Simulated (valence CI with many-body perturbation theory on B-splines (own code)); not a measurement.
Level structure of Rf XXII

Level of theory: relativistic CI+MBPT: five valence electrons over a frozen Dirac-Fock core [Xe] 4f14 5d10, radial functions for each j: 7 s, 7 p, 7 d, 7 f, 4 g, 2 h, with the one-electron correlation potential Σ1, the two-electron term Σ2, the three-electron term Σ3, Breit, model QED; selected CI, second order for the rest, scaled by the run's own slope (own B-spline code, finite nucleus).

No measured spectrum was set against this ion. As an estimate, terms of the open shell hold to a few per cent of their energy, and close levels can change places. Among the levels kept, up to 1100 cm⁻¹ of a level comes from second order outside the variational space, and about a tenth of that is noise between levels of different J, which matters for small intervals. The start configuration was taken from a lighter ion of the sequence.

Levels 181 to 206 of 206, with energies above the lowest level, (5f5/2^3 6s^2) J=9/2. "Leading %" is the weight of the configuration and term that name the level; weights of strongly mixed levels are sums over their largest components and can fall short. In the jj column 3d3/2^4 stands for four electrons in 3d with j = 3/2. Lifetimes count E1, E2, E3, M1 and M2 decay at the calculated energies, and are blank where another channel may lead or the interval is too uncertain; long ones can be off by a factor of two.

| No. | Configuration | Term | J | E (cm⁻¹) | Leading % | g | Lifetime | Leading jj |
| --- | --- | --- | --- | --- | --- | --- | --- | --- |
| 181 | 5f4 6s | 4F | 7/2 | 260770 | 35 | 1.194 | 92.4 ns | 5f5/2^2 5f7/2^2 6s (62 %) |
| 182 | 5f4 6s | 2G | 7/2 | 262050 | 40 | 0.990 | 119 ns | 5f5/2 5f7/2^3 6s (55 %) |
| 183 | 5f4 6s | 4D | 5/2 | 263060 | 33 | 1.178 | 99.9 ns | 5f5/2^2 5f7/2^2 6s (67 %) |
| 184 | 5f2 6s2 6p | 2P° | 3/2 | 263580 | 29 | 1.371 | 87.0 μs | 5f7/2^2 6s^2 6p1/2 (95 %) |
| 185 | 5f4 6s | 2I | 13/2 | 264670 | 34 | 1.078 | 231 ns | 5f5/2^2 5f7/2^2 6s (44 %) |
| 186 | 5f4 6s | 4F | 3/2 | 264680 | 32 | 1.071 | 110 ns | 5f5/2 5f7/2^3 6s (88 %) |
| 187 | 5f4 6s | 4F | 9/2 | 265050 | 28 | 1.129 | 36.7 ns | 5f5/2^2 5f7/2^2 6s (44 %) |
| 188 | 5f4 6s | 4F | 5/2 | 265740 | 26 | 1.189 | 98.0 ns | 5f5/2 5f7/2^3 6s (67 %) |
| 189 | 5f4 6s | 4D | 3/2 | 265890 | 44 | 1.365 | 59.9 ns | 5f5/2^2 5f7/2^2 6s (70 %) |
| 190 | 5f4 6s | 2H | 11/2 | 265900 | 34 | 1.049 | 94.9 ns | 5f5/2^2 5f7/2^2 6s (55 %) |
| 191 | 5f4 6s | 2L | 17/2 | 266390 | 54 | 1.056 | 438 ns | 5f5/2 5f7/2^3 6s (84 %) |
| 192 | 5f2 6s2 6p | 2F° | 5/2 | 266560 | 35 | 1.113 | 76.3 μs | 5f7/2^2 6s^2 6p1/2 (95 %) |
| 193 | 5f4 6s | 2F | 7/2 | 267120 | 24 | 1.006 | 21.3 ns | 5f5/2 5f7/2^3 6s (51 %) |
| 194 | 5f4 6s | 2H | 9/2 | 267390 | 30 | 1.061 | 21.6 ns | 5f5/2^2 5f7/2^2 6s (46 %) |
| 195 | 5f4 6s | 2K | 15/2 | 267900 | 49 | 1.104 | 276 ns | 5f5/2 5f7/2^3 6s (88 %) |
| 196 | 5f4 6s | 2D | 5/2 | 268580 | 27 | 1.088 | 59.1 ns | 5f5/2 5f7/2^3 6s (50 %) |
| 197 | 5f4 6s | 2H | 9/2 | 268620 | 26 | 1.093 | 72.1 ns | 5f5/2 5f7/2^3 6s (78 %) |
| 198 | 5f4 6s | 4H | 11/2 | 268930 | 32 | 1.067 | 96.5 ns | 5f5/2 5f7/2^3 6s (68 %) |
| 199 | 5f4 6s | 2D | 3/2 | 271670 | 44 | 0.973 | 58.1 ns | 5f5/2 5f7/2^3 6s (46 %) |
| 200 | 5f4 6s | 2N | 21/2 | 271680 | 71 | 1.073 | 1.10 ms | 5f5/2 5f7/2^3 6s (81 %) |
| 201 | 5f4 6s | 2G | 9/2 | 273140 | 38 | 1.170 | 78.2 ns | 5f5/2 5f7/2^3 6s (67 %) |
| 202 | 5f4 6s | 4H | 13/2 | 273260 | 44 | 1.126 | 143 ns | 5f5/2^2 5f7/2^2 6s (57 %) |
| 203 | 5f4 6s | 4D | 1/2 | 274300 | 59 | 0.444 | 14.6 ns | 5f5/2^2 5f7/2^2 6s (88 %) |
| 204 | 5f4 6s | 2I | 13/2 | 275260 | 51 | 1.029 | 351 ns | 5f5/2 5f7/2^3 6s (85 %) |
| 205 | 5f4 6s | 4G | 11/2 | 276680 | 40 | 1.117 | 3.54 ns | 5f5/2 5f7/2^3 6s (50 %) |
| 206 | 5f4 6s | 2G | 7/2 | 276930 | 43 | 0.957 | 67.7 ns | 5f5/2 5f7/2^3 6s (67 %) |

Where two levels of one J and parity lie close, their mixing, g and order are uncertain.

Time and hardware: the run behind this took 29 min (wall time) on one thread of Intel Xeon at 2.3 GHz. The host was shared with other jobs.
